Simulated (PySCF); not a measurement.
PySCF input file for Ga(F)2(NCO) (CF2GaNO), SMILES O=C=[N][Ga]([F])[F], PBE/def2-TZVP. Geometry optimised at TPSSh-D3(BJ)/def2-SVP. The structure was generated by enumeration; whether it is a known compound was not checked. Other conformers were not sampled.

```python
import numpy as np
from pyscf import gto, scf, dft, lo
from pyscf.data import radii
from pyscf.prop.polarizability import rks as pol

mol = gto.M(
    atom='''
    Ga    0.00486230    0.66621878   -0.00000000
    F     1.26709093    1.85777382   -0.00000000
    F    -1.64170170    1.22645696   -0.00000000
    N     0.42116676   -1.08147107    0.00000000
    C     0.13789304   -2.25873744   -0.00000000
    O    -0.06934499   -3.41101714   -0.00000000
    ''',
    basis='def2-TZVP',
    charge=0,
    spin=0,
    symmetry=True,
    max_memory=1600,
    verbose=4,
)
mf = dft.RKS(mol, xc='pbe').density_fit(auxbasis='def2-universal-jkfit')
mf.grids.level = 3
mf.conv_tol = 1e-10
mf.max_cycle = 100
mf.kernel()
mf.analyze()

# [left out here: the lines that compute and print the populations, bond orders and multipoles]
```

Output:

```
[...]
MO #132 (A" #43), energy= 3.10791149856522 occ= 0
MO #133 (A' #90), energy= 3.11453746701245 occ= 0
MO #134 (A" #44), energy= 3.1566159585815 occ= 0
MO #135 (A" #45), energy= 3.18567044413226 occ= 0
MO #136 (A' #91), energy= 3.21925411556834 occ= 0
MO #137 (A' #92), energy= 3.26235869969039 occ= 0
MO #138 (A' #93), energy= 3.31277482017825 occ= 0
MO #139 (A' #94), energy= 3.3406673806781 occ= 0
MO #140 (A' #95), energy= 3.35832059301662 occ= 0
MO #141 (A' #96), energy= 3.45213557431887 occ= 0
MO #142 (A" #46), energy= 3.56926480288089 occ= 0
MO #143 (A' #97), energy= 3.63082156824463 occ= 0
MO #144 (A' #98), energy= 3.7657818963403 occ= 0
MO #145 (A' #99), energy= 3.81060168263437 occ= 0
MO #146 (A" #47), energy= 3.8138576569954 occ= 0
MO #147 (A' #100), energy= 3.84883400539772 occ= 0
MO #148 (A' #101), energy= 4.07511178550572 occ= 0
MO #149 (A' #102), energy= 4.11892759968652 occ= 0
MO #150 (A' #103), energy= 4.2351817911698 occ= 0
MO #151 (A" #48), energy= 4.27402220537725 occ= 0
MO #152 (A' #104), energy= 4.32539220581403 occ= 0
MO #153 (A" #49), energy= 4.47789065325547 occ= 0
MO #154 (A' #105), energy= 4.53152121143975 occ= 0
MO #155 (A' #106), energy= 4.59690709496853 occ= 0
MO #156 (A" #50), energy= 4.9153686596578 occ= 0
MO #157 (A' #107), energy= 4.96748222618012 occ= 0
MO #158 (A" #51), energy= 4.99208275602713 occ= 0
MO #159 (A' #108), energy= 4.99209199042929 occ= 0
MO #160 (A' #109), energy= 5.24581179319973 occ= 0
MO #161 (A" #52), energy= 5.24687076720373 occ= 0
MO #162 (A' #110), energy= 5.41096918387368 occ= 0
MO #163 (A' #111), energy= 5.48477149099559 occ= 0
MO #164 (A" #53), energy= 5.48783224610943 occ= 0
MO #165 (A' #112), energy= 5.60145628539129 occ= 0
MO #166 (A' #113), energy= 5.74854500697457 occ= 0
MO #167 (A" #54), energy= 6.13746344674865 occ= 0
MO #168 (A' #114), energy= 6.13905020028326 occ= 0
MO #169 (A" #55), energy= 6.41518611303914 occ= 0
MO #170 (A' #115), energy= 6.44313351976479 occ= 0
MO #171 (A" #56), energy= 6.68418581373642 occ= 0
MO #172 (A' #116), energy= 6.68565071967478 occ= 0
MO #173 (A" #57), energy= 6.71921654695635 occ= 0
MO #174 (A' #117), energy= 6.7276225769097 occ= 0
MO #175 (A" #58), energy= 6.72912135257262 occ= 0
MO #176 (A" #59), energy= 6.73072287680927 occ= 0
MO #177 (A' #118), energy= 6.73300982043827 occ= 0
MO #178 (A' #119), energy= 6.73775122073264 occ= 0
MO #179 (A" #60), energy= 6.73959157676467 occ= 0
MO #180 (A' #120), energy= 6.74577809278575 occ= 0
MO #181 (A" #61), energy= 6.75685424587238 occ= 0
MO #182 (A" #62), energy= 6.75918453690881 occ= 0
MO #183 (A' #121), energy= 6.76262036468886 occ= 0
MO #184 (A' #122), energy= 6.78461004527423 occ= 0
MO #185 (A' #123), energy= 6.82982094646869 occ= 0
MO #186 (A' #124), energy= 6.8408011894613 occ= 0
MO #187 (A' #125), energy= 6.94743407409661 occ= 0
MO #188 (A' #126), energy= 7.10414643635361 occ= 0
MO #189 (A" #63), energy= 8.10473100716488 occ= 0
MO #190 (A' #127), energy= 8.13732096741042 occ= 0
MO #191 (A" #64), energy= 8.15037857098918 occ= 0
MO #192 (A' #128), energy= 8.17168388635653 occ= 0
MO #193 (A" #65), energy= 8.32770779864669 occ= 0
MO #194 (A' #129), energy= 8.32930610959163 occ= 0
MO #195 (A" #66), energy= 8.36950917756085 occ= 0
MO #196 (A' #130), energy= 8.55158334680309 occ= 0
MO #197 (A' #131), energy= 8.6328592590545 occ= 0
MO #198 (A' #132), energy= 8.63991300645419 occ= 0
MO #199 (A' #133), energy= 23.5724567911021 occ= 0
MO #200 (A' #134), energy= 32.4184366384313 occ= 0
MO #201 (A' #135), energy= 43.7291741267794 occ= 0
MO #202 (A' #136), energy= 56.2932345989351 occ= 0
MO #203 (A' #137), energy= 56.4209273503758 occ= 0
 ** Mulliken pop on meta-lowdin orthogonal AOs  **
 ** Mulliken pop  **
pop of  0 Ga 1s           1.99997
pop of  0 Ga 2s           1.99954
pop of  0 Ga 3s           1.99430
pop of  0 Ga 4s           0.69863
pop of  0 Ga 5s           0.01407
pop of  0 Ga 6s           0.00089
pop of  0 Ga 2px          1.99995
pop of  0 Ga 2py          1.99995
pop of  0 Ga 2pz          1.99995
pop of  0 Ga 3px          1.99982
pop of  0 Ga 3py          1.99981
pop of  0 Ga 3pz          1.99984
pop of  0 Ga 4px          0.35330
pop of  0 Ga 4py          0.42513
pop of  0 Ga 4pz          0.28966
pop of  0 Ga 5px          0.01666
pop of  0 Ga 5py          0.01259
pop of  0 Ga 5pz          0.00368
pop of  0 Ga 6px          0.00016
pop of  0 Ga 6py          0.00024
pop of  0 Ga 6pz          0.00014
pop of  0 Ga 3dxy         1.99762
pop of  0 Ga 3dyz         1.99876
pop of  0 Ga 3dz^2        1.99469
pop of  0 Ga 3dxz         1.99925
pop of  0 Ga 3dx2-y2      1.99790
pop of  0 Ga 4dxy         0.00439
pop of  0 Ga 4dyz         0.00427
pop of  0 Ga 4dz^2        0.00084
pop of  0 Ga 4dxz         0.00471
pop of  0 Ga 4dx2-y2      0.00474
pop of  0 Ga 5dxy         0.00149
pop of  0 Ga 5dyz         0.00276
pop of  0 Ga 5dz^2        0.00046
pop of  0 Ga 5dxz         0.00291
pop of  0 Ga 5dx2-y2      0.00188
pop of  0 Ga 6dxy         0.00042
pop of  0 Ga 6dyz         0.00030
pop of  0 Ga 6dz^2        0.00024
pop of  0 Ga 6dxz         0.00014
pop of  0 Ga 6dx2-y2      0.00095
pop of  0 Ga 4f-3         0.00164
pop of  0 Ga 4f-2         0.00070
pop of  0 Ga 4f-1         0.00040
pop of  0 Ga 4f+0         0.00102
pop of  0 Ga 4f+1         0.00035
pop of  0 Ga 4f+2         0.00046
pop of  0 Ga 4f+3         0.00206
pop of  1 F 1s            1.99995
pop of  1 F 2s            1.85825
pop of  1 F 3s            0.00168
pop of  1 F 4s            0.00029
pop of  1 F 5s            0.00002
pop of  1 F 2px           1.82753
pop of  1 F 2py           1.84721
pop of  1 F 2pz           1.90069
pop of  1 F 3px           0.00075
pop of  1 F 3py           0.00099
pop of  1 F 3pz           0.00115
pop of  1 F 4px           0.00023
pop of  1 F 4py           0.00020
pop of  1 F 4pz           0.00006
pop of  1 F 3dxy          0.00219
pop of  1 F 3dyz          0.00056
pop of  1 F 3dz^2         0.00069
pop of  1 F 3dxz          0.00062
pop of  1 F 3dx2-y2       0.00110
pop of  1 F 4dxy          0.00043
pop of  1 F 4dyz          0.00008
pop of  1 F 4dz^2         0.00014
pop of  1 F 4dxz          0.00008
pop of  1 F 4dx2-y2       0.00014
pop of  1 F 4f-3          0.00004
pop of  1 F 4f-2          0.00002
pop of  1 F 4f-1          0.00001
pop of  1 F 4f+0          0.00001
pop of  1 F 4f+1          0.00001
pop of  1 F 4f+2          0.00000
pop of  1 F 4f+3          0.00004
pop of  2 F 1s            1.99995
pop of  2 F 2s            1.86068
pop of  2 F 3s            0.00191
pop of  2 F 4s            0.00029
pop of  2 F 5s            0.00002
pop of  2 F 2px           1.75848
pop of  2 F 2py           1.91499
pop of  2 F 2pz           1.90112
pop of  2 F 3px           0.00069
pop of  2 F 3py           0.00114
pop of  2 F 3pz           0.00118
pop of  2 F 4px           0.00035
pop of  2 F 4py           0.00011
pop of  2 F 4pz           0.00006
pop of  2 F 3dxy          0.00146
pop of  2 F 3dyz          0.00013
pop of  2 F 3dz^2         0.00068
pop of  2 F 3dxz          0.00102
pop of  2 F 3dx2-y2       0.00176
pop of  2 F 4dxy          0.00024
pop of  2 F 4dyz          0.00002
pop of  2 F 4dz^2         0.00013
pop of  2 F 4dxz          0.00014
pop of  2 F 4dx2-y2       0.00032
pop of  2 F 4f-3          0.00004
pop of  2 F 4f-2          0.00001
pop of  2 F 4f-1          0.00000
pop of  2 F 4f+0          0.00001
pop of  2 F 4f+1          0.00002
pop of  2 F 4f+2          0.00001
pop of  2 F 4f+3          0.00004
pop of  3 N 1s            1.99989
pop of  3 N 2s            1.29845
pop of  3 N 3s            0.00502
pop of  3 N 4s            0.00143
pop of  3 N 5s            0.00019
pop of  3 N 2px           1.43588
pop of  3 N 2py           1.23963
pop of  3 N 2pz           1.42579
pop of  3 N 3px           0.00432
pop of  3 N 3py           0.00314
pop of  3 N 3pz           0.00474
pop of  3 N 4px           0.00031
pop of  3 N 4py           0.00153
pop of  3 N 4pz           0.00011
pop of  3 N 3dxy          0.00165
pop of  3 N 3dyz          0.00036
pop of  3 N 3dz^2         0.00167
pop of  3 N 3dxz          0.00065
pop of  3 N 3dx2-y2       0.00361
pop of  3 N 4dxy          0.00025
pop of  3 N 4dyz          0.00020
pop of  3 N 4dz^2         0.00018
pop of  3 N 4dxz          0.00005
pop of  3 N 4dx2-y2       0.00034
pop of  3 N 4f-3          0.00077
pop of  3 N 4f-2          0.00001
pop of  3 N 4f-1          0.00050
pop of  3 N 4f+0          0.00025
pop of  3 N 4f+1          0.00007
pop of  3 N 4f+2          0.00034
pop of  3 N 4f+3          0.00071
pop of  4 C 1s            1.99985
pop of  4 C 2s            0.80566
pop of  4 C 3s            0.01343
pop of  4 C 4s            0.00159
pop of  4 C 5s            0.00037
pop of  4 C 2px           0.87597
pop of  4 C 2py           0.91298
pop of  4 C 2pz           0.87331
pop of  4 C 3px           0.00569
pop of  4 C 3py           0.01900
pop of  4 C 3pz           0.00466
pop of  4 C 4px           0.00012
pop of  4 C 4py           0.00146
pop of  4 C 4pz           0.00009
pop of  4 C 3dxy          0.00522
pop of  4 C 3dyz          0.00565
pop of  4 C 3dz^2         0.00054
pop of  4 C 3dxz          0.00017
pop of  4 C 3dx2-y2       0.00218
pop of  4 C 4dxy          0.00034
pop of  4 C 4dyz          0.00029
pop of  4 C 4dz^2         0.00006
pop of  4 C 4dxz          0.00002
pop of  4 C 4dx2-y2       0.00015
pop of  4 C 4f-3          0.00255
pop of  4 C 4f-2          0.00013
pop of  4 C 4f-1          0.00183
pop of  4 C 4f+0          0.00054
pop of  4 C 4f+1          0.00016
pop of  4 C 4f+2          0.00078
pop of  4 C 4f+3          0.00196
pop of  5 O 1s            1.99993
pop of  5 O 2s            1.66374
pop of  5 O 3s            0.01026
pop of  5 O 4s            0.00055
pop of  5 O 5s            0.00007
pop of  5 O 2px           1.56029
pop of  5 O 2py           1.48062
pop of  5 O 2pz           1.55835
pop of  5 O 3px           0.00385
pop of  5 O 3py           0.00290
pop of  5 O 3pz           0.00387
pop of  5 O 4px           0.00017
pop of  5 O 4py           0.00046
pop of  5 O 4pz           0.00015
pop of  5 O 3dxy          0.00418
pop of  5 O 3dyz          0.00348
pop of  5 O 3dz^2         0.00263
pop of  5 O 3dxz          0.00011
pop of  5 O 3dx2-y2       0.00730
pop of  5 O 4dxy          0.00020
pop of  5 O 4dyz          0.00014
pop of  5 O 4dz^2         0.00020
pop of  5 O 4dxz          0.00000
pop of  5 O 4dx2-y2       0.00053
pop of  5 O 4f-3          0.00049
pop of  5 O 4f-2          0.00002
pop of  5 O 4f-1          0.00034
pop of  5 O 4f+0          0.00009
pop of  5 O 4f+1          0.00003
pop of  5 O 4f+2          0.00013
pop of  5 O 4f+3          0.00032
 [note: PySCF takes these on meta-Lowdin orbitals]
 ** Mulliken atomic charges  **
charge of    0Ga =      1.16636
charge of    1F =     -0.44519
charge of    2F =     -0.44701
charge of    3N =     -0.43202
charge of    4C =      0.46325
charge of    5O =     -0.30539
Dipole moment(X, Y, Z, Debye):  0.15531,  0.00303,  0.00000
Mulliken charges [ 0.7234 -0.2933 -0.3003 -0.1906  0.219  -0.1581] spin [0. 0. 0. 0. 0. 0.]
lowdin charges [ 0.2008 -0.0561 -0.0603  0.0501 -0.3542  0.2196] spin [0. 0. 0. 0. 0. 0.]
meta_lowdin charges [ 1.1664 -0.4452 -0.447  -0.432   0.4633 -0.3054] spin [0. 0. 0. 0. 0. 0.]
IAO charges [ 1.3109 -0.4815 -0.4806 -0.5351  0.504  -0.3177] spin [0. 0. 0. 0. 0. 0.]
bond order Ga1-F2: Mayer 1.112, Wiberg (Lowdin) 1.602
bond order Ga1-F3: Mayer 1.081, Wiberg (Lowdin) 1.596
bond order Ga1-N4: Mayer 1.098, Wiberg (Lowdin) 1.252
bond order Ga1-C5: Mayer 0.063, Wiberg (Lowdin) 0.295
bond order N4-C5: Mayer 1.965, Wiberg (Lowdin) 2.476
bond order N4-O6: Mayer 0.215, Wiberg (Lowdin) 0.309
bond order C5-O6: Mayer 2.148, Wiberg (Lowdin) 2.852
dipole / D [0.1553 0.003  0.    ] traceless quadrupole (Buckingham) / D A [[-1.7895 -0.9646  0.    ]
 [-0.9646 -9.6926  0.    ]
 [ 0.      0.     11.4821]]
ESP charges [ 1.1381 -0.3828 -0.4018 -0.6097  0.5686 -0.3123]
Isotropic polarizability 43.844039847
Polarizability anisotropy 36.8796232345
```

The calculation finished and met its thresholds.

Cost: about 40 core-seconds (a rough figure).
